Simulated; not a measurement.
The gradient vanishes at this geometry of C2H7FSi2 (point group Cs).

```xyz
12

F     -2.6707    -0.0267    -0.2022
Si    -1.1115     0.0183    -0.6479
Si     1.2582    -0.0045     0.4235
C     -0.0685     1.3501     0.1843
C     -0.0307    -1.3633     0.0430
H     -1.0854     0.0964    -2.1410
H      1.8753    -0.0668     1.7855
H      2.3444     0.0641    -0.6029
H     -0.4886     1.6415     1.1603
H      0.1782     2.2584    -0.3766
H      0.2404    -2.2012    -0.6089
H     -0.4411    -1.7661     0.9828
```
Charge 0, spin multiplicity 1.

### Question
Is this stationary point a minimum or a saddle point for PBE/def2-TZVP, restricted? Give the evidence from the Hessian.

### Answer
Minimum. Harmonic wavenumbers (cm⁻¹): 75, 221, 233, 357, 439, 446, 581, 599, 616, 669, 709, 733, 744, 792, 853, 854, 893, 918, 920, 940, 944, 1330, 1348, 2149, 2159, 2164, 3001, 3002, 3080, 3082.
